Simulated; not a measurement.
Species: Cf X. Configuration: [Hg] 5f7 6p2.

Calculated with a radial shooting solver on a logarithmic mesh with Libxc functionals: Dirac Kohn-Sham, BLYP, spin-unpolarised, spherical densities, finite nucleus; open shells are shared between the two j in proportion to 2j + 1; Fermi nuclear charge, rms radius 5.84 fm (estimated from 0.836 A^(1/3) + 0.57 fm).

Energy parts (eV):
total: -899484.72
kinetic: 1141857.09
electron-nucleus: -2346992.16
Hartree: 320224.82
exchange-correlation: -14574.48

Orbitals (lengths in bohr, moments of r in powers of bohr; <r^-3> diverges for s and p1/2):
orbital      occ.  eigenvalue (eV)  <r^-3>      <r>      <r^2>   <1/r>
1s1/2           2        -135255.9       -  0.01240  0.0002181   137.8
2s1/2           2        -25998.79       -  0.05116   0.003177   35.37
2p1/2           2        -25166.79       -  0.04100   0.002152   35.41
2p3/2           4        -19899.65   44580  0.05208   0.003309   24.53
3s1/2           2        -6794.648       -   0.1336    0.02061   12.77
3p1/2           2        -6406.389       -   0.1249    0.01835   12.70
3p3/2           4        -5172.752   11370   0.1448    0.02440   9.809
3d3/2           4        -4557.615    2037   0.1244    0.01815   9.714
3d5/2           6        -4316.912    1507   0.1301    0.01974   9.172
4s1/2           2        -1892.746       -   0.2887    0.09426   5.482
4p1/2           2        -1712.654       -   0.2858    0.09313   5.378
4p3/2           4        -1380.730    3109   0.3239     0.1192   4.388
4d3/2           4        -1094.782   530.2   0.3181     0.1166   4.214
4d5/2           6        -1035.188   380.7   0.3292     0.1246   4.023
4f5/2           6        -658.4781   97.73   0.3129     0.1140   3.780
4f7/2           8        -642.1353   90.65   0.3182     0.1177   3.709
5s1/2           2        -534.6896       -   0.5888     0.3877   2.485
5p1/2           2        -460.9535       -   0.6070     0.4138   2.376
5p3/2           4        -375.8285   795.2   0.6857     0.5274   2.002
5d3/2           4        -266.9386   116.9   0.7480     0.6337   1.793
5d5/2           6        -254.0351   82.77   0.7736     0.6774   1.720
5f5/2           3        -132.5709   13.46   0.9791      1.111   1.319
5f7/2           4        -130.4001   12.36   0.9955      1.148   1.294
6s1/2           2        -178.9166       -    1.212      1.629   1.121
6p1/2    0.666667        -154.0414       -    1.299      1.875   1.035
6p3/2     1.33333        -135.1924   177.5    1.456      2.351  0.8998
6d3/2           0        -101.6777   22.93    1.711      3.256  0.7575
6d5/2           0         -99.1325   16.55    1.756      3.431  0.7357
7s1/2           0         -88.2895       -    2.251      5.590  0.5909

The highest occupied level is 5f7/2 at -130.40 eV. The electron density at the nucleus is 1.028e+07 e/bohr^3. The density falls to 0.001 e/bohr^3 at r = 2.70 bohr. For comparison, the ionisation energy in NIST's Atomic Spectra Database is 152 eV (theoretical). In exact Kohn-Sham theory the highest level is minus the ionisation energy, but local and semilocal functionals leave it too shallow, through self-interaction and a potential that decays too fast; potentials with the right tail come closer.

Beside tabulated values, note that spin-unpolarised runs miss the spin-polarisation part of the exchange energy of open shells.

Time and hardware: the run behind this took 0.21 s of wall time on one thread (processor not recorded).
